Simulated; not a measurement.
Pu V, configuration [Rn] 5f4. All-electron calculation, scalar-relativistic Kohn-Sham, BLYP, spin-polarised, spherical densities, point nucleus; open shells are filled with parallel spins first (spin-orbit coupling, left out, can overturn this in heavy ions). Program: a radial shooting solver on a logarithmic mesh with Libxc functionals.

Normalised radial functions P(r) = r R(r), r in bohr:

```
   r/bohr * 6s down, o 6p up (the largest magnitude, 1.03, reaches the edge; | marks zero, & curves that meet)
 0.001988                             o  *
 0.002314                             o  *
 0.002673                             o  *
 0.003087                             o  *
 0.003565                             o  *
  0.00415                             |o  *
 0.004793                             |o  *
 0.005535                             |o  *
 0.006393                             |o *
 0.007442                             |o *
 0.008595                             | o*
 0.009926                             | &
  0.01146                             | &
  0.01334                             |* o
  0.01541                             *  o
   0.0178                            *|   o
  0.02056                          *  |   o
  0.02393                         *   |    o
  0.02764                        *    |    o
  0.03192                        *    |    o
  0.03686                        *    |   o
  0.04291                        *    |  o
  0.04956                          *  | o
  0.05723                            *o
   0.0661                           o |*
  0.07695                         o   |   *
  0.08887                       o     |      *
   0.1026                       o     |       *
   0.1185                       o     |      *
    0.138                         o   |   *
   0.1594                            o*
    0.184                        *    |  o
   0.2125                    *        |      o
   0.2474                   *         |        o
   0.2858                     *       |       o
     0.33                           * |    o
   0.3811                            o|    *
   0.4437                      o      |           *
   0.5124                 o           |              *
   0.5918                o            |            *
   0.6834                  o          |     *
   0.7956                        *o   |
   0.9189             *               |    o
    1.061      *                      |             o
    1.226  *                          |                    o
    1.427   *                         |                       o
    1.648       *                     |                       o
    1.903             *               |                    o
    2.198                   *         |               o
    2.558                       *     |         o
    2.955                          *  |     o
    3.412                            *|  o
    3.941                             *o
    4.588                             &
    5.298                             &
```

6s down: eigenvalue -88.158 eV, 5 radial nodes at r = 0.0148, 0.0611, 0.157, 0.345, 0.744 bohr, <r> = 1.38 bohr, 90 % of the charge inside 1.95 bohr. 6p up: eigenvalue -61.348 eV, 4 radial nodes at r = 0.0578, 0.164, 0.377, 0.847 bohr, <r> = 1.66 bohr, 90 % of the charge inside 2.36 bohr.

Cost: the run behind this took 0.34 s of wall time on one thread (processor not recorded).
